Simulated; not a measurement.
Consider the formal exchange of groups at the Al–Se bond: `[NH2][AlH][SeH]` + `C[SiH3]` → `[NH2][AlH][CH2][SiH3]` + H₂Se.

Program: an electronic-structure code. Geometries: PBE0-D4/def2-TZVP. ΔE: electronic, gas phase. CBS: MP2 limit from def2 TZ/QZ plus the TZ coupled-cluster correction, frozen cores. This one scheme is used for every species. DFT in def2-TZVPP. B3LYP here is the variant with VWN-RPA as its local correlation; programs differ in this. HSE06 is defined as in plane-wave codes. For Se outer-core shells are correlated without core-valence functions, which leaves a few kJ/mol of doubt a bond. Scalar relativity is left out up to krypton. One conformer a species, not always the lowest.

| level | ΔE (kcal/mol) | difference from CCSD(T)/CBS |
| --- | --- | --- |
| revPBE-D4 | 25.4 | -1.3 |
| BLYP-D4 | 25.2 | -1.5 |
| r2SCANh-D4 | 26.9 | 0.2 |
| r2SCAN0-D4 | 27.2 | 0.5 |
| HSE06-D4 | 26.5 | -0.2 |
| BHLYP-D4 | 27.0 | 0.3 |
| ωB97X-V | 26.0 | -0.7 |
| PBE | 26.3 | -0.4 |
| B3LYP | 27.0 | 0.3 |
| HSE06 | 27.1 | 0.4 |
| MP2/def2-SVP | 26.5 | -0.2 |
| CCSD(T)/def2-SVP | 25.4 | -1.3 |
| MP2/def2-TZVPP | 27.0 | 0.3 |
| SCS-MP2/def2-TZVPP | 26.8 | 0.1 |
| CCSD(T)/def2-TZVPP | 26.1 | -0.6 |
| CCSD/CBS(def2) | 27.0 | 0.3 |
| CCSD(T)/CBS | 26.7 | 0 |

Largest T1 diagnostic among the species: 0.011.

From PBE to PBE0 (25 % exact exchange), in def2-TZVPP and without D4, ΔE moves by +0.8 kcal/mol. Leaving LDA and LC-ωPBE aside and taking each functional with its dispersion term where it has one, the values, not all of them listed here, spread over 2.2 kcal/mol, from B97M-V to PBE-QIDH. LDA lies −1.5 kcal/mol from PBE without D4.

CCSD(T)/CBS has its own doubt, a few kJ/mol and more with outer-core shells, so smaller differences from it don't rank the levels.

Wall-clock times of runs on species here (3 to 12 atoms): BLYP-D4/def2-TZVPP single point (4 runs), 0.5 to 2 s each; PBE-D4/def2-TZVPP single point (4 runs), 0.75 to 3.1 s each; PBE0-D4/def2-TZVPP single point (4 runs), 0.56 to 3.6 s each; r2SCAN0-D4/def2-TZVPP single point (4 runs), 1.2 to 4.5 s each; wB97X-V/def2-TZVPP single point (4 runs), 1.3 to 7.6 s each; PBE0-D4/def2-TZVP vibrational analysis (4 runs), 4.5 s to 2.4 min each. They ran on 2 to 4 threads of various AMD EPYC and Arm Neoverse processors. The hosts were shared with other jobs. The program was a development build.
